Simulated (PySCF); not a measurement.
**2-furaldehyde (SMILES O=Cc1ccco1)**

Molfile (atoms numbered from 1):
```
C5H4O2
     RDKit          3D

 11 11  0  0  0  0  0  0  0  0999 V2000
   -2.9610    1.0529    0.3111 O   0  0  0  0  0  0  0  0  0  0  0  0
   -2.2954    0.0673    0.1024 C   0  0  0  0  0  0  0  0  0  0  0  0
   -0.8412    0.0754    0.0187 C   0  0  0  0  0  0  0  0  0  0  0  0
    0.0857    1.0818    0.1365 C   0  0  0  0  0  0  0  0  0  0  0  0
    1.3548    0.4712   -0.0410 C   0  0  0  0  0  0  0  0  0  0  0  0
    1.1012   -0.8585   -0.2530 C   0  0  0  0  0  0  0  0  0  0  0  0
   -0.2132   -1.1040   -0.2187 O   0  0  0  0  0  0  0  0  0  0  0  0
   -2.7517   -0.9439   -0.0447 H   0  0  0  0  0  0  0  0  0  0  0  0
   -0.1442    2.1274    0.3279 H   0  0  0  0  0  0  0  0  0  0  0  0
    2.3326    0.9470   -0.0166 H   0  0  0  0  0  0  0  0  0  0  0  0
    1.7474   -1.7139   -0.4360 H   0  0  0  0  0  0  0  0  0  0  0  0
  1  2  2  0
  2  3  1  0
  3  4  2  0
  4  5  1  0
  5  6  2  0
  6  7  1  0
  7  3  1  0
  2  8  1  0
  4  9  1  0
  5 10  1  0
  6 11  1  0
M  END
```

Theory: TDDFT CAM-B3LYP/def2-TZVPD excited states, vertical, gas phase in PySCF. Geometry: PBE0-D3(BJ)/def2-SVP.

(1) Give the one- and two-photon strengths of the lowest singlets.

Results:

(1) δ for parallel linear polarisation; σ at the peak of a Lorentzian of half width 0.1 eV, single beam; Ω is circular over linear.
| state | E (eV) | f | photon λ (nm) | δ (au) | σ (GM) | Ω | main |
| --- | --- | --- | --- | --- | --- | --- | --- |
| S1 | 3.92 | 0.000 | 632 | 0.16 | 0.00 | 1.50 | HOMO−1→LUMO 0.93 |
| S2 | 5.00 | 0.359 | 496 | 269 | 2.46 | 0.77 | HOMO→LUMO 0.97 |
| S3 | 6.18 | 0.018 | 401 | 218 | 3.05 | 0.87 | HOMO−2→LUMO 0.85, HOMO→LUMO+4 0.11 |
| S4 | 6.54 | 0.004 | 379 | 91.8 | 1.44 | 1.50 | HOMO→LUMO+1 0.94 |
| S5 | 7.07 | 0.120 | 351 | 359 | 6.57 | 0.66 | HOMO→LUMO+4 0.84, HOMO−2→LUMO 0.11 |
| S6 | 7.23 | 0.020 | 343 | 24.9 | 0.48 | 1.50 | HOMO→LUMO+2 0.54, HOMO→LUMO+3 0.28 |

Among these, the strongest one-photon state is S2, the strongest two-photon state S5, with a dipole change of 0.8 D (relaxed, norm of the difference vector).

Cost: the PySCF run behind this (11 atoms in its input) needed 96 s on one thread of Arm Neoverse V2. The host was shared, so the time is rough.
